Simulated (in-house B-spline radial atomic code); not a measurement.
B3LYP (VWN-RPA) excitations of Mc IV (Mc3+)

Method: B3LYP (VWN-RPA). Computed with a B-spline radial code for spherical atoms: linear response of the closed shell [Rn] 5f14 6d10 7s2 with the functional's adiabatic kernel; scalar-relativistic (spin-free one-electron X2C), finite nucleus, no spin-orbit coupling, no double excitations, S, P, D and F terms only; shells from n = 5 respond. Only terms of natural parity with L up to 3 were computed.

The configuration is carried over from the isoelectronic series.

Spin-orbit coupling is strong here, so these LS terms don't match observed levels.

Command:
```bash
python run_td.py task.json out
```
Settings (radii: box in bohr, nucleus in fm):
```
Z                        115
electrons                112
configuration            [Rn] 5f14 6d10 7s2
hamiltonian              x2c
method                   b3lyp
box_radius               23.08
rms_radius               6.10357
intervals                71
```

Run time, properties included: 7.9 s on 1 thread of Arm Neoverse N1, on a shared host.

The lowest states, in the order of their Tamm-Dancoff energies; the method's threshold (minus the highest occupied level) is 44.03 eV. Labels give the largest channel, * marks a mixed state, and oscillator strengths are full-response dipole values. Semilocal kernels can invert the small singlet-triplet splittings of Rydberg terms. Energies in eV:

| state | full response | Tamm-Dancoff | oscillator strength |
| --- | --- | --- | --- |
| 7s → 7p 3P | 15.820 | 15.882 | - |
| 7s → 7p 1P | ? | ? | ? |
| 6d → 7p 3P | 20.666 | 20.699 | - |
| 6d → 7p 3F | 20.776 | 20.811 | - |
| 6d → 7p 1F | 21.346 | 21.350 | - |
| 6d → 7p 1P | 22.553 | 22.787 | 1.74 |
| 7s → 8s 3S | 26.670 | 26.673 | - |
| 7s → 8s 1S | 27.112 | 27.138 | - |
| 7s → 7d 3D | 28.597 | 28.601 | - |
| 7s → 7d 1D | 28.806 | 28.809 | - |
| 7s → 6f 3F | 31.13 | 31.15 | - |
| 6d → 8s 3D | 31.52 | 31.52 | - |
| 7s → 8p 3P | 31.58 | 31.58 | - |
| 7s → 6f 1F | 31.70 | 31.71 | - |
| 6d → 8s 1D | 31.71 | 31.71 | - |
| 7s → 8p 1P | ? | ? | ? |

Task: Where does 7s → 8p 1P lie?

Result: At 31.76 eV in full response, 31.78 eV in Tamm-Dancoff, oscillator strength 0.000138.

Task: Where does 7s → 7p 1P lie?

Result: At 17.800 eV in full response, 17.989 eV in Tamm-Dancoff, oscillator strength 1.02.

Task: How large is the singlet-triplet splitting of 7s → 7p (P terms) in Tamm-Dancoff?

Result: 2.11 eV, from the unrounded values.

Task: What polarisabilities and dispersion coefficient does the method give?

Result: Dipole 9.371 bohr³, quadrupole 23.79 bohr⁵, C6 78.52 hartree·bohr⁶ for two such species.
